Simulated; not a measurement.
`N[CH2][GaH][SiH3]` + `BS[SiH3]` → `B[S][GaH][SiH3]` + `NC[SiH3]`  (redistribution)

Calculated with an electronic-structure code (gas phase, PBE0-D4/def2-TZVP geometries, no zero-point term in ΔE). CBS: MP2 limit from def2 TZ/QZ plus the TZ coupled-cluster correction, frozen cores. DFT in def2-TZVPP. B3LYP here is the variant with VWN-RPA as its local correlation; programs differ in this. For Ga outer-core shells are correlated without core-valence functions, which leaves a few kJ/mol of doubt a bond. Scalar relativity is left out up to krypton. One conformer a species, not always the lowest.

```json
{"level": "PBE-D4", "ΔE (kcal/mol)": "-11.9", "difference from CCSD(T)/CBS": "0.0"}
{"level": "r2SCAN-D4", "ΔE (kcal/mol)": "-12.4", "difference from CCSD(T)/CBS": "-0.5"}
{"level": "PBE0-D4", "ΔE (kcal/mol)": "-12.4", "difference from CCSD(T)/CBS": "-0.5"}
{"level": "B3LYP-D4", "ΔE (kcal/mol)": "-12.7", "difference from CCSD(T)/CBS": "-0.8"}
{"level": "ωB97X-V", "ΔE (kcal/mol)": "-12.2", "difference from CCSD(T)/CBS": "-0.3"}
{"level": "ωB97M-V", "ΔE (kcal/mol)": "-12.4", "difference from CCSD(T)/CBS": "-0.5"}
{"level": "B2PLYP", "ΔE (kcal/mol)": "-12.6", "difference from CCSD(T)/CBS": "-0.7"}
{"level": "PBE", "ΔE (kcal/mol)": "-11.7", "difference from CCSD(T)/CBS": "0.2"}
{"level": "r2SCAN", "ΔE (kcal/mol)": "-12.4", "difference from CCSD(T)/CBS": "-0.5"}
{"level": "PBE0", "ΔE (kcal/mol)": "-12.2", "difference from CCSD(T)/CBS": "-0.3"}
{"level": "B3LYP", "ΔE (kcal/mol)": "-12.4", "difference from CCSD(T)/CBS": "-0.5"}
{"level": "HF/def2-TZVPP", "ΔE (kcal/mol)": "-14.0", "difference from CCSD(T)/CBS": "-2.1"}
{"level": "MP2/def2-TZVPP", "ΔE (kcal/mol)": "-12.4", "difference from CCSD(T)/CBS": "-0.5"}
{"level": "SCS-MP2/def2-TZVPP", "ΔE (kcal/mol)": "-12.5", "difference from CCSD(T)/CBS": "-0.6"}
{"level": "CCSD/def2-TZVPP", "ΔE (kcal/mol)": "-12.5", "difference from CCSD(T)/CBS": "-0.6"}
{"level": "CCSD(T)/def2-TZVPP", "ΔE (kcal/mol)": "-12.5", "difference from CCSD(T)/CBS": "-0.6"}
{"level": "HF/def2-QZVPP", "ΔE (kcal/mol)": "-13.9", "difference from CCSD(T)/CBS": "-2.0"}
{"level": "MP2/def2-QZVPP", "ΔE (kcal/mol)": "-12.0", "difference from CCSD(T)/CBS": "-0.1"}
{"level": "SCS-MP2/def2-QZVPP", "ΔE (kcal/mol)": "-12.1", "difference from CCSD(T)/CBS": "-0.2"}
{"level": "HF/CBS(def2)", "ΔE (kcal/mol)": "-13.9", "difference from CCSD(T)/CBS": "-2.0"}
{"level": "MP2/CBS(def2)", "ΔE (kcal/mol)": "-11.8", "difference from CCSD(T)/CBS": "0.1"}
{"level": "CCSD/CBS(def2)", "ΔE (kcal/mol)": "-11.9", "difference from CCSD(T)/CBS": "0.0"}
{"level": "CCSD(T)/CBS", "ΔE (kcal/mol)": "-11.9", "difference from CCSD(T)/CBS": "0"}
```

Largest T1 diagnostic among the species: 0.014.

In def2-TZVPP, CCSD(T) changes the Hartree–Fock value by +1.4 kcal/mol (the triples alone add −0.0 kcal/mol) and MP2 changes it by +1.6 kcal/mol.

CCSD(T)/CBS has its own doubt, a few kJ/mol and more with outer-core shells, so smaller differences from it don't rank the levels.

Wall times of runs on species here (8 to 12 atoms): PBE-D4/def2-TZVPP single point (4 runs), 2 to 5.5 s each on 2 to 4 threads; B3LYP-D4/def2-TZVPP single point (4 runs), 3.2 to 9.5 s each on 2 to 4 threads; wB97X-V/def2-TZVPP single point (4 runs), 6.5 to 14 s each on 2 to 4 threads; wB97M-V/def2-TZVPP single point (4 runs), 9 to 21 s each on 2 to 4 threads; PBE0-D4/def2-TZVP relaxation (4 runs), 18 to 69 s each on 2 to 4 threads, plus one NVIDIA H100 GPU for one of the runs; PBE0-D4/def2-TZVP vibrational analysis (3 runs), 69 to 81 s each on 2 threads, plus one NVIDIA H100 GPU for one of the runs. They ran on various AMD EPYC and Arm Neoverse processors. The hosts and some GPUs were shared, and the program was a development build.
